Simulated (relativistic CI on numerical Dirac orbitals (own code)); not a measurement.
# Level scheme of Fr XLIX

These numbers are calculated, not measured: Dirac-Coulomb-Breit CI, orbitals from a KLI potential per configuration, model QED, unscaled Slater integrals (own radial code, finite nucleus).

Configurations in the expansion (outside the closed core [Ar] 3d10): 4s²4p⁶4d³, 4s²4p⁶4d²4f, 4s²4p⁵4d⁴, 4s4p⁶4d⁴, 4s4p⁶4d³4f, 4s²4p⁶4d²5s, 4s²4p⁶4d4f5s, 4s²4p⁶4d²5p, 4s²4p⁶4d²5d, 4s²4p⁵4d³5s, 4s²4p⁶4d4f², 4s²4p⁶4f³, 4s4p⁶4d4f³, 4s²4p⁶4f²5s, 4s²4p⁶4f²5p, 4s²4p⁶4d5s², 4s²4p⁶4f5s², 4s4p⁶4d4f5s², 4s²4p⁶5s²5p. Double excitations out of closed p, d and f shells are left out; levels of such configurations are missing from the list, as are those of other unlisted configurations, and high levels can miss mixing partners. These lack a partner that the ground configuration has and come out too high: 4s²4p⁶4d²5d, 4s²4p⁵4d³5s.

The lowest level is 4s²4p⁶4d³ ⁴F3/2, with 42 % of that term; Hund's rules for 4s²4p⁶4d³ give ⁴F with J = 3/2, in agreement.

```csv
No.,Configuration,Term,J,E (cm⁻¹),%,Next component (%),Lifetime (s),jj configuration (%)
1,4s²4p⁶4d³,⁴F,3/2,0,42,41 ²D,,4d3/2^3 (99)
2,4s²4p⁶4d³,⁴F,5/2,318697,80,17 ²D,1.36e-06,4d3/2^2 4d5/2 (99)
3,4s²4p⁶4d³,⁴P,3/2,341373,38,33 ⁴F,1.73e-06,4d3/2^2 4d5/2 (99)
4,4s²4p⁶4d³,⁴P,1/2,363667,57,43 ²P,4.61e-06,4d3/2^2 4d5/2 (100)
5,4s²4p⁶4d³,²G,7/2,363713,50,29 ⁴F,6.36e-04,4d3/2^2 4d5/2 (98)
6,4s²4p⁶4d³,²H,9/2,365089,47,41 ²G,5.88e+01,4d3/2^2 4d5/2 (99)
7,4s²4p⁶4d³,²D,5/2,458822,47,29 ⁴P,1.58e-05,4d3/2^2 4d5/2 (97)
8,4s²4p⁶4d³,⁴F,7/2,673852,69,29 ²G,7.75e-07,4d3/2 4d5/2^2 (99)
9,4s²4p⁶4d³,⁴F,9/2,696371,49,41 ²H,1.32e-06,4d3/2 4d5/2^2 (99)
10,4s²4p⁶4d³,⁴P,3/2,710149,40,37 ²D,6.82e-07,4d3/2 4d5/2^2 (100)
11,4s²4p⁶4d³,²P,1/2,722989,57,43 ⁴P,1.03e-06,4d3/2 4d5/2^2 (100)
12,4s²4p⁶4d³,⁴P,5/2,726810,43,35 ²D,1.24e-06,4d3/2 4d5/2^2 (97)
13,4s²4p⁶4d³,²H,11/2,737928,100,,3.34e-06,4d3/2 4d5/2^2 (100)
14,4s²4p⁶4d³,²F,5/2,766157,43,43 ²D,2.08e-06,4d3/2 4d5/2^2 (98)
15,4s²4p⁶4d³,²F,7/2,769256,77,21 ²G,2.63e-06,4d3/2 4d5/2^2 (99)
16,4s²4p⁶4d³,²D,3/2,847408,81,14 ²P,1.42e-06,4d3/2 4d5/2^2 (98)
17,4s²4p⁶4d³,²G,9/2,1049316,49,39 ⁴F,6.70e-07,4d5/2^3 (99)
18,4s²4p⁶4d³,²P,3/2,1099884,43,40 ²D,6.39e-07,4d5/2^3 (98)
19,4s²4p⁶4d³,²D,5/2,1141101,58,22 ²F,5.48e-07,4d5/2^3 (98)
20,4s²4p⁵4d⁴,⁴P°,3/2,1676579,21,19 ⁴D°,8.73e-11,4p3/2^3 4d3/2^4 (96)
21,4s²4p⁵4d⁴,⁶D°,5/2,1958348,27,26 ⁴D°,8.27e-11,4p3/2^3 4d3/2^3 4d5/2 (95)
22,4s²4p⁵4d⁴,⁴P°,1/2,1997650,28,22 ⁶D°,4.37e-11,4p3/2^3 4d3/2^3 4d5/2 (97)
23,4s²4p⁵4d⁴,⁴D°,7/2,2001921,23,20 ²F°,8.45e-11,4p3/2^3 4d3/2^3 4d5/2 (93)
24,4s²4p⁵4d⁴,⁴F°,9/2,2006224,29,21 ⁴G°,1.05e-10,4p3/2^3 4d3/2^3 4d5/2 (95)
25,4s²4p⁵4d⁴,²D°,3/2,2006718,26,22 ⁴F°,9.62e-11,4p3/2^3 4d3/2^3 4d5/2 (97)
26,4s²4p⁵4d⁴,⁴G°,11/2,2032421,32,27 ²H°,1.98e-10,4p3/2^3 4d3/2^3 4d5/2 (97)
27,4s²4p⁵4d⁴,²G°,7/2,2038029,22,20 ²F°,7.10e-11,4p3/2^3 4d3/2^3 4d5/2 (94)
28,4s²4p⁵4d⁴,⁴F°,5/2,2060550,24,21 ²F°,5.49e-11,4p3/2^3 4d3/2^3 4d5/2 (95)
29,4s²4p⁵4d⁴,⁴D°,3/2,2075090,22,18 ⁴P°,7.19e-11,4p3/2^3 4d3/2^3 4d5/2 (91)
30,4s²4p⁵4d⁴,⁴D°,5/2,2092383,24,17 ⁴F°,3.82e-11,4p3/2^3 4d3/2^3 4d5/2 (92)
31,4s²4p⁵4d⁴,²G°,9/2,2109352,30,21 ⁴F°,2.39e-10,4p3/2^3 4d3/2^3 4d5/2 (95)
32,4s²4p⁵4d⁴,⁴F°,7/2,2120525,25,22 ²F°,1.48e-10,4p3/2^3 4d3/2^3 4d5/2 (94)
33,4s²4p⁵4d⁴,⁴G°,5/2,2131673,26,26 ²F°,4.33e-12,4p3/2^3 4d3/2^3 4d5/2 (70)
34,4s²4p⁵4d⁴,²D°,3/2,2175740,27,22 ⁴F°,2.59e-12,4p3/2^3 4d3/2^3 4d5/2 (63)
35,4s²4p⁵4d⁴,⁴D°,1/2,2176184,28,23 ²P°,1.74e-12,4p3/2^3 4d3/2^3 4d5/2 (72)
36,4s²4p⁶4d²4f,⁴H°,7/2,2289878,23,17 ²G°,1.06e-10,4p3/2^3 4d3/2^2 4d5/2^2 (48)
37,4s²4p⁶4d²4f,²G°,7/2,2292765,22,21 ⁴H°,1.35e-10,4d3/2^2 4f5/2 (48)
38,4s²4p⁵4d⁴,⁶D°,9/2,2297227,19,18 4s²4p⁶4d²4f ⁴I°,2.46e-10,4p3/2^3 4d3/2^2 4d5/2^2 (64)
39,4s²4p⁶4d²4f,⁴I°,9/2,2300281,38,21 ²H°,2.51e-10,4d3/2^2 4f5/2 (63)
40,4s²4p⁵4d⁴,⁶D°,3/2,2312582,23,16 ²P°,4.29e-11,4p3/2^3 4d3/2^2 4d5/2^2 (89)
41,4s²4p⁵4d⁴,⁴P°,1/2,2322290,31,30 ⁴D°,9.00e-11,4p3/2^3 4d3/2^2 4d5/2^2 (98)
42,4s²4p⁵4d⁴,⁴G°,11/2,2329188,30,23 ⁶F°,1.95e-10,4p3/2^3 4d3/2^2 4d5/2^2 (96)
43,4s²4p⁵4d⁴,⁴D°,7/2,2337545,30,15 ⁴F°,5.57e-11,4p3/2^3 4d3/2^2 4d5/2^2 (82)
44,4s²4p⁵4d⁴,⁴F°,5/2,2338486,21,17 ²D°,5.93e-11,4p3/2^3 4d3/2^2 4d5/2^2 (83)
45,4s²4p⁵4d⁴,⁴D°,5/2,2345351,32,15 ⁴F°,5.82e-11,4p3/2^3 4d3/2^2 4d5/2^2 (86)
```

Energies count from the lowest computed level; ° marks odd parity; lifetimes are radiative, by E1, M1, E2, M2, E3 decay to levels of this space only. Filled j subshells are mostly left out of the jj labels.

The mean weight of the leading LS term, summed over parents, in these 45 levels is 39 %, and that of the leading jj configuration (from the same eigenvectors) 90 %, so jj coupling describes them better and the LS labels are nominal.

At this charge energies of transitions that change n are usually good to better than 1 %, and those within a shell (Δn = 0) to a few per cent.

LS names give the leading component of a level, which can be under half, so a name can repeat, a term be missing and a line seem to break the LS rules.

Timing: the calculation behind this needed 1.2 s on one thread of Intel Xeon 6975P-C (Granite Rapids). The host was shared with other jobs.
